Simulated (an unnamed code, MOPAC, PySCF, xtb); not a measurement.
Complex: PH3 (SMILES P) (first 4 atoms) with HI (SMILES I); geometry from B3LYP-D3(BJ)/def2-TZVP, rigid monomers moved along the line of their centres of mass till P1···H6 is 2.97 Å.
(charge 0, multiplicity 1):
```tsv
atom	x (Å)	y (Å)	z (Å)
P	-0.4959	-0.5533	0.4139
H	-1.8481	-0.6696	0.0101
H	-0.1615	0.3996	-0.5789
H	-0.0545	-1.6663	-0.3421
I	0.6472	0.0208	4.8308
H	0.2464	-0.1836	3.2634
```

```
level                                                     interaction energy (kcal/mol)  cost
--------------------------------------------------------  -----------------------------  ----
PM6                                                                               -1.80     -
GFN1-xTB                                                                          -1.32     -
GFN2-xTB                                                                          -2.68     -
HF/def2-SVPD                                                                      -0.78     -
HF/def2-TZVPPD                                                                    -0.56     -
PBE-D4/def2-TZVPPD                                                                -2.64    ×1
PBE0/def2-TZVPPD                                                                  -1.88    ×2
PBE0-D3(BJ)/def2-TZVPPD                                                           -2.55    ×2
PBE0-D4/def2-TZVPPD                                                               -2.46    ×2
MP2/def2-SVPD                                                                     -2.03     -
CCSD/def2-SVPD                                                                    -1.48     -
CCSD(T)/def2-SVPD                                                                 -1.66    ×2
CCSD(T)/def2-TZVPPD                                                               -1.65   ×20
MP2/CBS(def2-TZVPPD, def2-QZVPPD) + ΔCCSD(T)/def2-TZVPPD                          -1.96   ×20
```

The rows run from -2.68 (GFN2-xTB) to -0.56 kcal/mol (HF/def2-TZVPPD). The dispersion term adds -0.67 in PBE0-D3(BJ), -0.58 in PBE0-D4.

Counterpoise-corrected where a basis set is named; no monomer relaxation.

Correlated levels freeze the cores. Filled d and f shells under p-block atoms count as core. CBS(a, b) extrapolates the correlation energy as X⁻³ and adds the Hartree–Fock energy of set b. The state reached by PM6 isn't checked.

The values were computed with the unnamed code (Gaussian orbitals); MOPAC for PM6 (differences of heats of formation); PySCF for the dispersion terms; xtb for the GFN methods. Values without a source in brackets are computed. In def2 rows elements past Kr take small-core potentials, without spin–orbit coupling.

Costs are rough ratios of core time to PBE/def2-TZVPPD (about 3 s over the structures, on one shared machine); a dash marks a level with no comparable run of its own.

The unnamed code is a program for electronic structure.
